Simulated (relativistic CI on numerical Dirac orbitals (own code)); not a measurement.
**Energy levels of Cn CI**

Calculated at this level of theory: Dirac-Coulomb-Breit CI, orbitals from a KLI potential per configuration, QED by a radiative potential, unscaled Slater integrals (own radial code, finite nucleus).

Configuration list (outside the closed core [Ne]): 3s², 3s3p, 3p², 3s3d, 3d², 3p3d, 3p4s, 3s4s, 3d4s, 3s4p, 3s4d, 3s4f, 3s5s, 3s5p, 4s², 3s5d. Levels of other configurations are missing.

```tsv
No.	Configuration	Term	J	E (eV)	%	Next component (%)	Landé g	jj configuration (%)
1	3s²	¹S	0	0.0	99			closed (99)
2	3s3p	³P°	0	269.0	100			3s 3p1/2 (100)
3	3s3p	³P°	1	298.3	68	32 ¹P°	1.286	3s 3p1/2 (100)
4	3p²	³P	0	639.5	67	33 ¹S		3p1/2^2 (99)
5	3s3p	³P°	2	3325.7	100		1.461	3s 3p3/2 (100)
6	3s3p	¹P°	1	3388.5	68	32 ³P°	1.129	3s 3p3/2 (100)
7	3p²	¹D	2	3650.6	43	21 ³P	1.099	3p1/2 3p3/2 (64)
8	3p²	³P	1	3666.2	98	2 3s3d ³D	1.452	3p1/2 3p3/2 (98)
9	3s3d	³D	1	3685.7	98	2 3p² ³P	0.486	3s 3d3/2 (98)
10	3s3d	³D	2	3725.3	44	23 3p² ¹D	1.095	3s 3d3/2 (64)
11	3p3d	³F°	2	3969.9	75	20 ¹D°	0.725	3p1/2 3d3/2 (100)
12	3p3d	³D°	1	4039.7	50	32 ¹P°	0.801	3p1/2 3d3/2 (100)
13	3s3d	³D	3	4238.4	100		1.298	3s 3d5/2 (100)
14	3s3d	¹D	2	4267.8	63	36 ³D	1.032	3s 3d5/2 (99)
15	3p3d	³P°	2	4562.2	48	35 ³D°	1.259	3p1/2 3d5/2 (100)
16	3p3d	³F°	3	4569.0	46	32 ¹F°	1.076	3p1/2 3d5/2 (100)
17	3p²	³P	2	6734.2	66	34 ¹D	1.296	3p3/2^2 (100)
18	3p²	¹S	0	6768.8	67	33 ³P		3p3/2^2 (100)
19	3p3d	³D°	2	7056.0	53	21 ¹D°	1.025	3p3/2 3d3/2 (100)
20	3p3d	³F°	3	7071.1	53	39 ¹F°	1.037	3p3/2 3d3/2 (100)
21	3p3d	³P°	1	7073.2	55	39 ³D°	1.043	3p3/2 3d3/2 (100)
22	3p3d	³P°	0	7074.1	100			3p3/2 3d3/2 (100)
23	3d²	³F	2	7397.1	69	27 ¹D	0.757	3d3/2^2 (100)
24	3d²	³P	0	7445.7	63	37 ¹S		3d3/2^2 (100)
25	3p3d	³F°	4	7590.7	100		1.216	3p3/2 3d5/2 (100)
26	3p3d	¹D°	2	7610.0	45	43 ³P°	1.186	3p3/2 3d5/2 (100)
27	3p3d	³D°	3	7638.4	69	29 ¹F°	1.198	3p3/2 3d5/2 (100)
28	3p3d	¹P°	1	7660.9	61	28 ³P°	1.060	3p3/2 3d5/2 (100)
29	3d²	³F	3	7944.0	100		1.050	3d3/2 3d5/2 (100)
30	3d²	³P	2	7963.3	50	25 ¹D	1.137	3d3/2 3d5/2 (100)
31	3d²	¹G	4	7967.1	78	22 ³F	1.021	3d3/2 3d5/2 (100)
32	3d²	³P	1	7975.3	100		1.470	3d3/2 3d5/2 (100)
33	3d²	³F	4	8504.8	78	22 ¹G	1.162	3d5/2^2 (100)
34	3d²	¹D	2	8524.0	48	45 ³P	1.172	3d5/2^2 (100)
35	3d²	¹S	0	8569.9	63	37 ³P		3d5/2^2 (100)
36	3s4s	³S	1	9440.2	100		1.961	3s 4s (100)
37	3s4s	¹S	0	9471.4	100			3s 4s (100)
38	3s4p	³P°	0	9578.6	100			3s 4p1/2 (100)
39	3s4p	³P°	1	9580.1	67	33 ¹P°	1.293	3s 4p1/2 (100)
40	3p4s	³P°	0	9757.2	100			3p1/2 4s (100)
41	3p4s	³P°	1	9759.6	67	33 ¹P°	1.293	3p1/2 4s (100)
42	3s4p	³P°	2	10813.0	100		1.473	3s 4p3/2 (100)
43	3s4p	¹P°	1	10821.9	67	33 ³P°	1.155	3s 4p3/2 (100)
44	3s4d	³D	1	10945.0	100		0.488	3s 4d3/2 (100)
45	3s4d	³D	2	10945.8	61	39 ¹D	1.073	3s 4d3/2 (100)
46	3s4d	³D	3	11182.9	100		1.310	3s 4d5/2 (100)
47	3s4d	¹D	2	11185.9	61	39 ³D	1.053	3s 4d5/2 (100)
48	3s4f	³F°	2	11249.9	100		0.654	3s 4f5/2 (100)
49	3s4f	³F°	3	11254.1	63	37 ¹F°	1.029	3s 4f5/2 (100)
50	3s4f	³F°	4	11352.7	100		1.228	3s 4f7/2 (100)
51	3s4f	¹F°	3	11362.0	63	37 ³F°	1.018	3s 4f7/2 (100)
52	3p4s	³P°	2	12829.4	100		1.467	3p3/2 4s (100)
53	3p4s	¹P°	1	12837.5	67	33 ³P°	1.128	3p3/2 4s (100)
54	3d4s	³D	1	13149.2	100		0.461	3d3/2 4s (100)
55	3d4s	³D	2	13151.2	61	39 ¹D	1.067	3d3/2 4s (100)
56	3s5s	³S	1	13545.0	100		1.966	3s 5s (100)
57	3s5s	¹S	0	13556.4	100			3s 5s (100)
58	3s5p	³P°	0	13611.7	100			3s 5p1/2 (100)
59	3s5p	³P°	1	13612.2	67	33 ¹P°	1.299	3s 5p1/2 (100)
60	3d4s	³D	3	13707.9	100		1.302	3d5/2 4s (100)
61	3d4s	¹D	2	13712.4	61	39 ³D	1.032	3d5/2 4s (100)
62	3s5p	³P°	2	14225.3	100		1.478	3s 5p3/2 (100)
63	3s5p	¹P°	1	14228.7	67	33 ³P°	1.164	3s 5p3/2 (100)
64	3s5d	³D	1	14289.3	100		0.497	3s 5d3/2 (100)
65	3s5d	³D	2	14289.6	61	39 ¹D	1.079	3s 5d3/2 (100)
66	3s5d	³D	3	14411.5	100		1.315	3s 5d5/2 (100)
67	3s5d	¹D	2	14413.0	61	39 ³D	1.061	3s 5d5/2 (100)
68	4s²	¹S	0	18964.3	100			closed (100)
```

Energies count from the lowest computed level; ° marks odd parity. Filled j subshells are mostly left out of the jj labels.

The mean weight of the leading LS term, summed over parents, in these 68 levels is 78 %, and that of the leading jj configuration (from the same eigenvectors) 99 %, so jj coupling describes them better and the LS labels are nominal.

At this charge energies of transitions that change n are usually good to better than 1 %, and those within a shell (Δn = 0) to a few per cent.

LS names give the leading component of a level, which can be under half, so a name can repeat, a term be missing and a line seem to break the LS rules.

Timing: the run behind this took 1.2 s on one thread (processor not recorded).
